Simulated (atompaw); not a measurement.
Logarithmic derivatives: cadmium, PAW (atompaw)

* Element: cadmium
* Generator: atompaw 4.2.0.5
* Type: PAW
* Functional: LDA (PW92)
* Relativity: scalar-relativistic
* Frozen core: [Kr]
* Valence charge: 12
* Reference configuration: 4d10 5s1.75 5p0.25
* Partial waves: 5s (bound): rc 3.00 bohr; 5s channel at 0.1 Ry: rc 2.05 bohr; 5p (bound): rc 3.00 bohr; 5p channel at 2.8 Ry: rc 3.00 bohr; 4d (bound): rc 3.00 bohr; 4d channel at 2.5 Ry: rc 2.05 bohr
* Local potential: bessel scheme, radius 2.65 bohr
* Core correction: smooth core density matched at 2.75 bohr
* Augmentation charge: sinc compensation charge, radius 2.95 bohr; PAW radius 3.00 bohr; waves and projectors: custom polynom2 7 10 vanderbiltortho

The phase is arctan(r·u′/u) with u = r·R(r), unwrapped; energies in Ry, scanned from -3 to 5 Ry. A pole is an energy at which the radial function vanishes at the test radius. The pseudo phase is shifted by a multiple of π to meet the all-electron one at the reference energy, and phase errors are pseudo minus all-electron; the curves can meet again beyond the range given. Levels narrower than the energy grid can be missing from the lists of poles.

For each channel, where are the poles, and over which energies does the pseudopotential scatter like the atom?

| channel | radius (bohr) | reference energy (Ry) | poles, all-electron | poles, pseudo | unbroken range about the reference energy with phases within 0.05 rad | phase error 1 Ry above the reference energy (rad) |
| --- | --- | --- | --- | --- | --- | --- |
| s | 3.02 | -0.46 | 0.51 | 0.51, 1.12 | below 1.1 | -0.000 |
| p | 3.02 | -0.12 | 1.49 | 1.48 | below 4.0 | -0.001 |
| d | 3.02 | -0.91 | -0.84, 3.32 | -0.84, 3.41 | -0.9 to 0.0 | +0.051 |

Phases in the s channel:

```json
{"E (Ry)": "-3.00", "all-electron": "1.349", "pseudo": "1.348"}
{"E (Ry)": "-2.52", "all-electron": "1.318", "pseudo": "1.318"}
{"E (Ry)": "-2.04", "all-electron": "1.271", "pseudo": "1.271"}
{"E (Ry)": "-1.56", "all-electron": "1.182", "pseudo": "1.182"}
{"E (Ry)": "-1.08", "all-electron": "0.947", "pseudo": "0.947"}
{"E (Ry)": "-0.60", "all-electron": "-0.239", "pseudo": "-0.239"}
{"E (Ry)": "-0.12", "all-electron": "-1.309", "pseudo": "-1.309"}
{"E (Ry)": "0.36", "all-electron": "-1.533", "pseudo": "-1.533"}
{"E (Ry)": "0.84", "all-electron": "-1.635", "pseudo": "-1.637"}
{"E (Ry)": "1.32", "all-electron": "-1.713", "pseudo": "-4.845"}
{"E (Ry)": "1.80", "all-electron": "-1.800", "pseudo": "-4.930"}
{"E (Ry)": "2.28", "all-electron": "-1.942", "pseudo": "-5.053"}
{"E (Ry)": "2.76", "all-electron": "-2.297", "pseudo": "-5.322"}
{"E (Ry)": "3.24", "all-electron": "-3.445", "pseudo": "-6.177"}
{"E (Ry)": "3.72", "all-electron": "-4.232", "pseudo": "-7.199"}
{"E (Ry)": "4.20", "all-electron": "-4.461", "pseudo": "-7.524"}
{"E (Ry)": "4.68", "all-electron": "-4.561", "pseudo": "-7.653"}
```

Run time: the atompaw run behind this took 4.7 s of wall time on one thread (processor not recorded).
